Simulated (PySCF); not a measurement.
## Correlation energy of U⁸⁰⁺ (uranium, charge +80)

[Ne] 3s2, closed-shell 1S. Calculation: PySCF 2.14, in an even-tempered Gaussian basis (16 s from 30 bohr⁻², ratio 2.5; 12 p from 38 bohr⁻², ratio 2.5; 4 d from 140 bohr⁻², ratio 2.7; 4 f from 210 bohr⁻², ratio 2.7); the spin-free X2C one-electron Hamiltonian (Gaussian nucleus). Frozen: 1s2; 10 electrons correlated; the 16 highest virtual orbitals of each spin left out.

```csv
level,correlation energy (mhartree)
CCSD,-504.53
(T),-0.15
CCSD(T),-504.68
```

Diagnostics: T1 = 5.2e-05, D1 = 0.0002, largest double amplitude 0.018.

Cost of the coupled-cluster step: roughly 6 core-seconds, for 10 correlated electrons.

Iterations:

```
CC2 = 0
CCSD nocc = 5, nmo = 83
frozen orbitals [0, 84, 85, 86, 87, 88, 89, 90, 91, 92, 93, 94, 95, 96, 97, 98, 99]
max_cycle = 100
direct = 0
conv_tol = 1e-08
conv_tol_normt = 1e-06
diis_space = 8
diis_start_cycle = 0
Init t2, MP2 energy = -19000.1689538811  E_corr(MP2) -0.498279156430786
Init E_corr(CCSD) = -0.498279156430788
cycle = 1  E_corr(CCSD) = -0.503865899210492  dE = -0.00558674278  norm(t1,t2) = 0.00254266
cycle = 2  E_corr(CCSD) = -0.504456420504881  dE = -0.000590521294  norm(t1,t2) = 0.000281218
cycle = 3  E_corr(CCSD) = -0.504526534938625  dE = -7.01144337e-05  norm(t1,t2) = 3.16941e-05
cycle = 4  E_corr(CCSD) = -0.504526495575659  dE = 3.93629664e-08  norm(t1,t2) = 1.05338e-07
cycle = 5  E_corr(CCSD) = -0.504526495244719  dE = 3.30939942e-10  norm(t1,t2) = 4.25565e-10
CCSD converged
E(CCSD) = -19000.17520121989  E_corr = -0.5045264952447188
CCSD(T) correction = -0.000154963743917795
```

At this charge the one-electron X2C treatment keeps the bare 1/r₁₂, with no two-electron picture change or Breit term. The effect here is smaller than on the frozen 1s shell; and a scalar Hamiltonian misses the large spin-orbit splitting of the p shells.
